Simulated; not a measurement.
Al(F)2(OH)(SH2) (AlF2H3OS), SMILES S.[OH][Al]([F])[F] (of its parts, which are bonded in the computed structure), neutral, multiplicity 1.

The structure is a stationary point at PBE0-D3(BJ)/def2-SVP. The structure was generated by enumeration; whether it is a known compound was not checked. One conformer was computed; it need not be the lowest.

Two levels are set side by side: PBE/def2-SVPD and PBE0/def2-SVPD. Energy differences of separate SCF runs at the same geometry; the states with an electron removed or added have multiplicity 2 and 2. Differences are taken from unrounded values.

| quantity | PBE0 | PBE | PBE minus PBE0 |
|---|---|---|---|
| vertical ionisation energy (eV) | 11.49 | 10.88 | -0.61 |
| vertical singlet–triplet gap (eV) | 6.81 | 6.44 | -0.37 |
